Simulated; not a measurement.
The numbers below are computed, except where a source is named.
Md22+, configuration [Xe] 4f14 5d10 6s1. Level of theory: scalar-relativistic Kohn-Sham, PBE, spin-polarised, spherical densities, finite nucleus; open shells are filled with parallel spins first (spin-orbit coupling, left out, can overturn this in heavy ions); Fermi nuclear charge, rms radius 5.89 fm (estimated from 0.836 A^(1/3) + 0.57 fm) (a radial shooting solver on a logarithmic mesh with Libxc functionals).

Radial electron density D(r) = 4 pi r^2 rho(r):

r (bohr),D(r) (e/bohr),spin D(r)
0.000863,30.86,0.0135
0.0009887,36.22,0.0157
0.001142,42.71,0.0183
0.001308,49.67,0.0211
0.001499,57.45,0.0240
0.001717,66.05,0.0272
0.001983,75.99,0.0306
0.002272,86.06,0.0338
0.002603,96.60,0.0368
0.003006,108.0,0.0395
0.003444,118.5,0.0413
0.003946,128.5,0.0421
0.004521,137.2,0.0416
0.005221,144.6,0.0392
0.005981,149.2,0.0350
0.006853,151.0,0.0290
0.007851,150.1,0.0216
0.009067,146.3,0.0129
0.01039,140.9,0.00535
0.0119,135.3,0.000315
0.01363,131.3,-0.000128
0.01575,131.0,0.00650
0.01804,136.2,0.0204
0.02067,147.5,0.0405
0.02387,164.6,0.0643
0.02735,182.5,0.0821
0.03133,197.3,0.0874
0.0359,204.5,0.0747
0.04146,200.7,0.0434
0.0475,188.0,0.00995
0.05441,172.7,-0.00624
0.06234,163.1,0.0138
0.072,166.2,0.0752
0.08249,180.3,0.141
0.0945,195.6,0.165
0.1091,198.8,0.115
0.125,182.6,0.0302
0.1433,154.9,-0.00101
0.1641,132.3,0.0855
0.1895,128.1,0.247
0.2172,139.9,0.304
0.2488,149.4,0.179
0.285,140.7,0.00757
0.3292,111.5,0.0590
0.3771,79.93,0.372
0.4321,59.02,0.624
0.495,51.08,0.481
0.5717,47.91,0.0616
0.655,41.44,0.000744
0.7504,30.36,0.571
0.8667,17.87,1.40
0.9929,9.020,1.69
1.138,3.849,1.33
1.303,1.378,0.732
1.505,0.3683,0.262
1.724,0.07952,0.0663
1.976,0.01202,0.0110
2.263,0.001182,0.00113

D(r) has 4 maxima, at r = 0.00702, 0.0368, 0.104, 0.253 bohr, and minima at 0.0148, 0.0649, 0.181 bohr, inside which lie 1.81, 10.69, 30.06 electrons.

The calculation behind this needed 0.28 s (wall time) on one thread (processor not recorded).
